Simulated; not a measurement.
```yaml
crystal:
  periodic: [false, false, false]
  atoms:
    - {symbol: W, position_ang: [1.350662, -0.824109, -0.214747]}
    - {symbol: W, position_ang: [0.816077, 1.945184, -0.755799]}
    - {symbol: W, position_ang: [-1.460696, 0.561845, 0.316657]}
    - {symbol: O, position_ang: [2.978073, -1.275141, 0.739408]}
    - {symbol: O, position_ang: [-0.454629, -1.083662, 0.421097]}
    - {symbol: O, position_ang: [-1.631912, 1.038790, 1.963643]}
    - {symbol: O, position_ang: [-0.992895, 2.304235, -0.574949]}
    - {symbol: O, position_ang: [-2.945460, -0.612646, -0.158537]}
    - {symbol: O, position_ang: [1.815686, -2.080329, 1.204906]}
    - {symbol: O, position_ang: [1.373349, -1.654992, -1.724212]}
    - {symbol: O, position_ang: [-3.176009, 0.803314, -0.556099]}
    - {symbol: O, position_ang: [2.327753, 0.877520, -0.661379]}
basis:
  gaussian: {orbitals: def2-TZVPD, initial_orbitals: start.molden}
total_charge: -1
magnetization: {spin_polarized: true, initial_magnetization: 1}
hamiltonian: {xc: pbe0, dispersion: d4}
scf: {omitted_lower_state_checks: [starts]}
output: {orbitals: {seedname: orbitals}}
```

The file start.molden holds the orbitals of an earlier run on this structure, at another level or in another basis.

```sh
$ dft run in.yaml --threads 4 --pin off --events-out ev --progress --plain --max-ram 6963MiB
```

Task: Does this run fit into the memory that it is given?

Result: No. It has 489 basis functions, and the program plans for 8 GiB where 7 GiB are given.

A run of the PBE0-D4/def2-TZVPD single point behind this (12 atoms in its input) lasted 23 s of wall time on 4 threads of Arm Neoverse N1. The host was shared, so the time is rough. The program was a development build.
